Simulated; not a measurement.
Species: Ni5+. Configuration: [Ar] 3d5. Calculated with a radial shooting solver on a logarithmic mesh with Libxc functionals: Dirac Kohn-Sham, BLYP, spin-unpolarised, spherical densities, finite nucleus; open shells fill j = l - 1/2 first; Fermi nuclear charge, rms radius 3.7757 fm.

Unscreened Slater integrals over Kohn-Sham orbitals (eV). Large and small components are both included.

| integral | value |
|---|---|
| F0(3d5/2,3d5/2) | 31.222 |
| F2(3d5/2,3d5/2) | 14.966 |
| F4(3d5/2,3d5/2) | 9.4186 |
| F0(3d5/2,3d3/2) | 31.279 |
| F2(3d5/2,3d3/2) | 14.989 |
| G2(3d5/2,3d3/2) | 14.972 |
| G4(3d5/2,3d3/2) | 9.4227 |
| F0(3d5/2,3p3/2) | 31.896 |
| F2(3d5/2,3p3/2) | 15.400 |
| G1(3d5/2,3p3/2) | 18.790 |
| G3(3d5/2,3p3/2) | 11.609 |
| F0(3d5/2,3p1/2) | 32.077 |
| G3(3d5/2,3p1/2) | 11.688 |
| F0(3d3/2,3d3/2) | 31.335 |
| F2(3d3/2,3d3/2) | 15.013 |
| F0(3d3/2,3p3/2) | 31.954 |
| F2(3d3/2,3p3/2) | 15.420 |
| G1(3d3/2,3p3/2) | 18.797 |
| G3(3d3/2,3p3/2) | 11.615 |
| F0(3d3/2,3p1/2) | 32.135 |
| G1(3d3/2,3p1/2) | 18.970 |
| F0(3p3/2,3p3/2) | 32.872 |
| F2(3p3/2,3p3/2) | 16.527 |
| F0(3p3/2,3p1/2) | 33.058 |
| G2(3p3/2,3p1/2) | 16.600 |
| F0(3p1/2,3p1/2) | 33.248 |

Timing: the run behind this took 0.1 s (wall time) on one thread (processor not recorded).
